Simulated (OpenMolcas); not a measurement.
# Cm4+: effect of the ligand basis

Cm4+ with 2 ligands (chloride) in linear coordination (D∞h) at 2.35 Å.

```yaml
Program: OpenMolcas 26.06
Method: CASSCF
Spin-orbit_coupling: state interaction with AMFI integrals over the reference wave functions
```

Fixed: metal basis ANO-RCC-VTZP, active space 6 electrons in 7 orbitals (5f), DKH2 Hamiltonian.

States (labels by Λ). Energies in cm-1 above the lowest state or level, χT in cm3 K/mol.

| Run | Ligand basis | Ground state | First state of that spin | First gap with spin-orbit (degeneracies) | χT at 300 K | Cost |
| --- | --- | --- | --- | --- | --- | --- |
| A | ANO-RCC-VDZP | 7Σ | 7Π 6604 | 1177 (1, 2) | 0.740 | roughly 2.4 core-minutes |
| B | ANO-RCC-VTZP | 7Σ | 7Π 6645 | 1175 (1, 2) | 0.741 | roughly 3 core-minutes |

Costs are those of the RASSCF and RASSI steps.

High states are left out of the spin-orbit mixing, so the order of close 5f levels may be wrong. The least metal-like active orbital is 84 % on the metal (Löwdin) and no ligand orbital is active, so the numbers are rough. Without dynamic correlation the ligand-field splitting of an f shell can come out too small, at times by half. No measured value stands beside these numbers; the geometry was imposed, not optimised, and the real ion may take another.

Hardware for the timed runs behind this: one thread of Arm Neoverse V1. The hosts were shared with other jobs.
